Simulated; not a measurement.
Species: the lawrencium ion Lr30+. Configuration: [Xe] 4f14 5d5. Calculated with a radial shooting solver on a logarithmic mesh with Libxc functionals: Dirac Kohn-Sham, PBE, spin-unpolarised, spherical densities, finite nucleus; open shells fill j = l - 1/2 first; Fermi nuclear charge, rms radius 5.95 fm (estimated from 0.836 A^(1/3) + 0.57 fm).

Normalised radial functions P(r) = r R(r) (large component), r in bohr:

```
   r/bohr * 4f5/2, o 5s1/2, + 5d3/2 (the largest magnitude, 1.99, reaches the edge; | marks zero, & curves that meet)
 0.002081                             &   o
 0.002709                             &    o
 0.003528                             &    o
 0.004593                             &    o
 0.005934                             &   o
 0.007726                             &  o
  0.01006                             & o
   0.0131                            o*+
  0.01706                          o  *+
  0.02221                       o     * +
  0.02892                      o      *   +
  0.03766                       o     |*   +
  0.04904                           o | *    +
  0.06335                             |   *o   +
  0.08249                             |       *+o
   0.1074                             |    +  o    *
   0.1399                           +o|                  *
   0.1821                 o +         |                        *
   0.2371                &            |                          *
   0.3088                        +    o                       *
   0.4021                             |        +       *o
   0.5236                             |        *          +  o
   0.6763                             |  *            o   +
   0.8806                             |*    o    +
    1.147                             *o  +
    1.493                             &+
    1.944                             &
```

4f5/2: eigenvalue -1504.4 eV, 0 radial nodes, <r> = 0.282 bohr, 90 % of the charge inside 0.430 bohr. 5s1/2: eigenvalue -1290.4 eV, 4 radial nodes at r = 0.0124, 0.0527, 0.137, 0.307 bohr, <r> = 0.514 bohr, 90 % of the charge inside 0.719 bohr. 5d3/2: eigenvalue -929.94 eV, 2 radial nodes at r = 0.130, 0.343 bohr, <r> = 0.607 bohr, 90 % of the charge inside 0.860 bohr.

Cost: the run behind this needed 0.16 s of wall time on one thread (processor not recorded).
